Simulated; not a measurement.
Reaction (cleavage of the Al–B bond): `[NH2][AlH][BH]F` + `C=N` → `C=[N][AlH][NH2]` + `BF`

Computed with an electronic-structure code on PBE0-D4/def2-TZVP structures; ΔE is electronic, products minus reactants. CCSD(T)/CBS adds triple-zeta CCSD(T) − MP2 to the extrapolated MP2 energy (def2 sets, frozen cores). This one scheme is used for every species. DFT in def2-TZVPP. Each species was taken in one conformer, which may not be the lowest.

```json
{"level": "BLYP-D4", "ΔE (kcal/mol)": "-26.3"}
{"level": "r2SCAN-D4", "ΔE (kcal/mol)": "-27.0"}
{"level": "r2SCAN0", "ΔE (kcal/mol)": "-27.3"}
{"level": "MP2/def2-TZVPP", "ΔE (kcal/mol)": "-28.7"}
```

**Question.** What does CCSD(T)/CBS give? (Best estimate.)

**Answer.** The calculation gave: -25.7 kcal/mol. The listed levels differ from it by -0.6, -1.3, -1.6, -3.0 kcal/mol.

Largest T1 diagnostic among the species: 0.014.

From BLYP to BHLYP (50 % exact exchange), in def2-TZVPP and without D4, ΔE moves by −2.7 kcal/mol. Leaving LDA and LC-ωPBE aside and taking each functional with its dispersion term where it has one, the values, not all of them listed here, spread over 5.6 kcal/mol, from BHLYP-D4 to PBE-D4. LDA lies −1.7 kcal/mol from PBE without D4.

CCSD(T)/CBS has its own doubt, a few kJ/mol and more with outer-core shells, so smaller differences from it don't rank the levels.

Wall times of runs on species here (4 to 9 atoms): BLYP-D4/def2-TZVPP single point (4 runs), 0.3 to 2.3 s each; BHLYP-D4/def2-TZVPP single point (4 runs), 0.35 to 3 s each; r2SCAN-D4/def2-TZVPP single point (4 runs), 0.7 to 5 s each; PBE0-D4/def2-TZVP vibrational analysis (4 runs), 2.1 s to 2 min each. They ran on 2 threads of Arm Neoverse V1 (where recorded). Some hosts were shared, and the program was a development build.
